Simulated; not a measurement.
Values are calculated unless marked as measured or tabulated.
U, 92 electrons, occupied as [Rn] 5f3 6d0.5 7s2 7p0.5 (fractional occupations, a model configuration).

Level of theory: scalar-relativistic Kohn-Sham, BP86, spin-polarised, spherical densities, finite nucleus; open shells are filled with parallel spins first (spin-orbit coupling, left out, can overturn this in heavy ions); Fermi nuclear charge, rms radius 5.8571 fm (a radial shooting solver on a logarithmic mesh with Libxc functionals).

Energy parts (eV):
total: -760944.62
kinetic: 893624.69
electron-nucleus: -1924867.13
Hartree: 283206.49
exchange-correlation: -12908.66

Orbitals (lengths in bohr, moments of r in powers of bohr; r(max) is where P^2 peaks; r(90%) holds 90 % of the orbital's charge):
orbital  occ.  eigenvalue (eV)    r(max)  r(90%)      <r>   <1/r>
1s up       1        -115932.6  0.008131  0.0253  0.01366   122.5
1s down     1        -115932.6  0.008131  0.0253  0.01366   122.5
2s up       1        -21680.18   0.04832  0.0896  0.05733   28.90
2s down     1        -21680.17   0.04832  0.0896  0.05733   28.90
2p up       3        -18026.78   0.04127  0.0874  0.05340   24.15
2p down     3        -18026.77   0.04127  0.0874  0.05340   24.15
3s up       1        -5475.393    0.1367   0.217   0.1479   10.66
3s down     1        -5475.139    0.1367   0.217   0.1479   10.66
3p up       3        -4460.455    0.1394   0.228   0.1521   9.320
3p down     3        -4460.191    0.1394   0.228   0.1521   9.320
3d up       5        -3576.058    0.1140   0.214   0.1383   8.647
3d down     5        -3575.851    0.1140   0.214   0.1383   8.647
4s up       1        -1396.099    0.3045   0.458   0.3203   4.650
4s down     1        -1395.926    0.3045   0.458   0.3203   4.649
4p up       3        -1064.313    0.3253   0.498   0.3449   4.093
4p down     3        -1064.168    0.3254   0.498   0.3449   4.093
4d up       5        -729.1960    0.3285   0.529   0.3580   3.697
4d down     5        -729.0380    0.3285   0.529   0.3580   3.697
4f up       7        -374.0975    0.2855   0.550   0.3546   3.353
4f down     7        -373.8483    0.2855   0.549   0.3546   3.353
5s up       1        -311.3415    0.6335   0.942   0.6677   2.093
5s down     1        -310.4764    0.6330   0.941   0.6669   2.097
5p up       3        -208.9236    0.7039    1.07   0.7518   1.806
5p down     3        -207.7621    0.7031    1.07   0.7506   1.810
5d up       5        -100.8200    0.7971    1.29   0.8842   1.495
5d down     5         -99.3298    0.7955    1.28   0.8823   1.500
5f up       3          -5.2544     1.062    2.40    1.471  0.9170
5f down     0          -3.6280     1.061    2.49    1.507  0.9055
6s up       1         -49.7692     1.349    2.08    1.469  0.8966
6s down     1         -48.0556     1.350    2.09    1.474  0.8931
6p up       3         -25.0741     1.609    2.61    1.810  0.7138
6p down     3         -23.6363     1.615    2.63    1.824  0.7076
6d up     0.5          -3.6066     2.356    4.84    3.089  0.4185
6d down     0          -2.7809     2.408    5.11    3.232  0.4015
7s up       1          -5.2334     3.399    5.73    3.931  0.3187
7s down     1          -4.6274     3.458    5.88    4.021  0.3113
7p up     0.5          -1.8217     4.767    8.30    5.624  0.2196
7p down     0          -1.4244     4.913    8.85    5.921  0.2093

The highest occupied level is 7p up at -1.822 eV. The configuration is held as typed, so some empty levels lie below it. Spin moment in Bohr magnetons: 4.

Time and hardware: the run behind this took 0.44 s of wall time on one thread (processor not recorded).
